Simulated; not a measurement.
Total energies of Al(PMe2H)H3 (C2H10AlP) from the program at PBE0-D4/def2-TZVP, gas phase (1 Eh = 27.2114 eV = 2625.5 kJ/mol). The reference geometry is relaxed at PBE-D4/def2-SVP.

```
                 state   geometry  energy (Eh)
      charge 0 singlet  reference   -665.71091
      charge 1 doublet  reference   -665.35867
free Al atom (doublet)          –   -242.24894
 free P atom (quartet)          –   -341.13505
 free C atom (triplet)          –    -37.80537
 free H atom (doublet)          –     -0.50104
```

Problem. Work out the vertical ionisation energy to the doublet.

Solution. E(charge 1 doublet) − E(charge 0 singlet) = -665.35867 − (-665.71091) = 0.35224 Eh = 9.58 eV. For comparison, −ε of the highest occupied level is 7.49 eV at this level, 2.09 eV less.

Problem. What is the binding energy per atom against free atoms?

Solution. Atoms: 1 × (-242.24894) + 1 × (-341.13505) + 2 × (-37.80537) + 10 × (-0.50104) = -664.00513 Eh. Binding: -664.00513 − (-665.71091) = 1.70578 Eh = 46.42 eV, or 3.32 eV for each of 14 atoms (no zero-point energy, no counterpoise term).

Of two timed runs behind this (PBE0-D4/def2-TZVP single point; inputs of 14 atoms), the shorter needed 2.8 s of wall time and the longer 7 s, on 4 threads of Arm Neoverse V1. Launch command: `dft run in.yaml --threads 4 --pin off --events-out ev --progress --plain --max-ram 3916MiB`. The hosts were shared, and the program was a development build.
